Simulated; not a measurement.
Reaction (hydrogenolysis of the Al–Si bond): `CO[SiH2][AlH][CH3]` + H₂ → `[CH3][AlH2]` + `CO[SiH3]`

Isolated molecules relaxed with PBE0-D4/def2-TZVP; ΔE leaves out vibrations. CBS: MP2 limit from def2 TZ/QZ plus the TZ coupled-cluster correction, frozen cores. This one scheme is used for every species. Functionals use def2-TZVPP. B3LYP here is the variant with VWN-RPA as its local correlation; programs differ in this. One conformer a species, not always the lowest.

```json
{"level": "r2SCAN-D4", "ΔE (kJ/mol)": "-19.5"}
{"level": "PBE0-D4", "ΔE (kJ/mol)": "-16.3"}
{"level": "B3LYP-D4", "ΔE (kJ/mol)": "-25.8"}
{"level": "ωB97X-V", "ΔE (kJ/mol)": "-28.6"}
{"level": "ωB97M-V", "ΔE (kJ/mol)": "-32.5"}
{"level": "PBE", "ΔE (kJ/mol)": "-14.9"}
{"level": "B3LYP", "ΔE (kJ/mol)": "-36.3"}
{"level": "CCSD(T)/def2-TZVPP", "ΔE (kJ/mol)": "-27.8"}
```

Q: What does CCSD(T)/CBS give? (Estimate.)

A: the program gave: -25.5 kJ/mol. The listed levels differ from it by 6.0, 9.2, -0.3, -3.1, -7.0, 10.6, -10.8, -2.3 kJ/mol.

Largest T1 diagnostic among the species: 0.011.

In def2-TZVPP, CCSD(T) changes the Hartree–Fock value by +33.2 kJ/mol (the triples alone add +5.9 kJ/mol) and MP2 changes it by +30.8 kJ/mol. From PBE to PBE0 (25 % exact exchange), in def2-TZVPP and without D4, ΔE moves by −7.7 kJ/mol.

CCSD(T)/CBS has its own doubt, a few kJ/mol and more with outer-core shells, so smaller differences from it don't rank the levels.

Wall times of runs on species here (2 to 14 atoms): PBE0-D4/def2-TZVPP single point (4 runs), 0.05 to 4.8 s each on 2 to 4 threads; PBE0-D4/def2-TZVP vibrational analysis (3 runs), 0.15 to 80 s each on 2 threads. The processor was Arm Neoverse V1 (where recorded). Some hosts were shared with other jobs. The program was a development build.
